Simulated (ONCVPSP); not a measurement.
# Pseudopotential generation for Li: ONCV, PBE, fully relativistic.

ONCVPSP 4.0.1 input, shortened (lines: element, Z, core and valence counts, functional; n l f; lmax; l rc ep ncon nbas qcut; lloc lpopt rc5 dvloc0; l nproj debl; icmod fcfact rcfact), PBE, fully relativistic:

```
  Li 3.00    0    3        4      upf
    1    0    2.00
    2    0    0.50
    2    1    0.50
    2
    0    1.10    0.00    4    8   13.40
    1    4.00    0.00    3    7    1.90
    2    4.00    0.33    5    9    2.50
    4    5    0.95    0.00
    0    2    2.00
    1    1    1.10
    2    2    1.20
    0    0.00    0.00
```

Open shells are filled in proportion to 2j + 1.

All-electron outer shells of the reference configuration (PBE, scalar-relativistic, ld1.x):

```
shell  level (eV)  outermost node (bohr)  outermost maximum (bohr)
   1s      -52.63                      –                      0.36
   2s       -3.14                   0.83                      3.12
   2p       -1.35                      –                      3.86
```

Calculated quality:

- Cutoffs needed: 51 Ha and 62 Ha (the cutoffs (Ha) at which the residual kinetic energy of the hardest occupied pseudo-wave falls to 1 and 0.1 mHa per electron)
- Ghost test: no bound ghost flagged; GHOST(+) flagged for p3/2 at 8.5 eV, p1/2 at 8.6 eV, d3/2 at 241.1 eV, d5/2 at 276.5 eV
- Largest excitation error: +650 meV (all-electron minus pseudo) for 1s1 2s1 2p0, out of 4 test configurations

Generation and tests took about 4.9 s on one core of a shared server CPU.
